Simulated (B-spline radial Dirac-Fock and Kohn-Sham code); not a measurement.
## Elastic scattering of 259 eV electrons by atomic meitnerium

These are calculated numbers from a radial B-spline solver; the model is relativistic (Dirac) partial waves in the static field of the Dirac-Fock atom with Furness-McCarthy exchange, without polarisation or absorption potentials. Below a few hundred eV the neglected polarisation potential matters, most of all at small angles.

```tsv
θ (°)	dσ/dΩ (a₀²/sr)	Sherman function
5	77.9	0.002
10	38.3	0.005
15	11.6	0.004
20	1.78	-0.056
25	0.369	-0.387
30	1.10	-0.083
35	1.46	0.002
40	1.14	0.073
45	0.554	0.203
50	0.142	0.601
55	0.0445	0.400
60	0.153	-0.413
65	0.288	-0.455
70	0.341	-0.488
75	0.324	-0.501
80	0.312	-0.396
85	0.359	-0.177
90	0.445	0.002
95	0.495	0.110
100	0.444	0.190
105	0.291	0.297
110	0.117	0.542
115	0.0304	0.767
120	0.101	-0.211
125	0.300	-0.196
130	0.516	-0.157
135	0.610	-0.140
140	0.511	-0.142
145	0.274	-0.181
150	0.0652	-0.358
155	0.0887	-0.005
160	0.471	0.031
165	1.18	0.018
170	2.01	0.009
175	2.69	0.004
```

The total elastic cross section is 14.7 a₀², the first transport cross section 5.01 a₀² and the second, weighted with (3/2) sin²θ, 4.74 a₀². The mean deflection is ⟨1 − cos θ⟩ = 0.340, and 16 % of the collisions scatter beyond 90°.

On this grid of angles the cross section has minima near 25°, 55°, 80°, 115°, 150°, from interference among the few low partial waves with large phase shifts.
